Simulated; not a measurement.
A nudged elastic band was laid between two geometries of C2H5ClSi (9 atoms, charge 0, multiplicity 1).

Computed with RKS PBE-D4/def2-SVP.

| Property | Result |
| --- | --- |
| movable images | 5 |
| climbing image | yes |
| spring | 5.0 eV/Å² |
| optimiser | quadratic models (default) |
| start path | IDPP |
| force threshold | 0.05 eV/Å |
| iteration limit | 60 |
| end points | relaxed |

First end point:

```xyz
9
Properties=species:S:1:pos:R:3
C -0.416 1.350 -1.137
Si 0.481 0.035 -0.488
C 0.035 -0.791 1.154
Cl -0.292 -2.553 0.867
H -0.151 1.822 -2.096
H -1.293 1.771 -0.620
H 1.663 -0.575 -1.170
H -0.876 -0.333 1.588
H 0.850 -0.726 1.902
```

Last end point:

```xyz
9
Properties=species:S:1:pos:R:3
C 0.399 1.628 -0.690
Si 0.162 -0.075 -0.663
C -0.525 -0.982 0.846
Cl 0.684 -2.217 1.403
H 0.804 2.149 -1.571
H 0.154 2.265 0.174
H 0.501 -0.974 -1.807
H -1.469 -1.521 0.631
H -0.710 -0.274 1.678
```

Which bonds break or form, and what moves?

No bond is made or broken. The dihedral C1–Si2–C3–Cl4 goes from 121 to -121°. The two ends are copies of one structure, up to a mirror image or an exchange of like atoms.

What energy profile does the band end with?

The run converged. The highest image is number 3 of 0 to 6, 0.059 eV above the ends, which have the same energy within 2 meV. A vibrational analysis at the climbing image gives one clearly imaginary mode, 78i cm⁻¹: a first-order saddle point.

```tsv
image	path coordinate (Å)	energy (eV)	dihedral C1–Si2–C3–Cl4 (°)
0	0.00	0.000	121
1	0.61	0.014	142
2	1.22	0.044	161
3	1.82	0.059	-180
4	2.43	0.043	-161
5	3.03	0.014	-142
6	3.63	0.000	-121
```

What is the geometry of the highest image?


```xyz
9
Properties=species:S:1:pos:R:3
C 0.000 1.599 -0.907
Si 0.311 -0.062 -0.591
C -0.243 -0.925 1.017
Cl 0.253 -2.658 1.024
H 0.325 2.081 -1.842
H -0.540 2.246 -0.197
H 1.033 -0.959 -1.543
H -1.345 -0.884 1.133
H 0.205 -0.437 1.906
```

What are the harmonic wavenumbers there?

78i, 152, 243, 271, 564, 595, 688, 704, 718, 744, 822, 970, 1054, 1136, 1311, 1364, 2222, 3001, 3066, 3085, 3186 cm⁻¹.

The band took 5 iterations and of the order of 60 core-seconds.

The run took 64 s on 1 thread of Arm Neoverse V2 (shared host), peak memory 0.12 GiB.
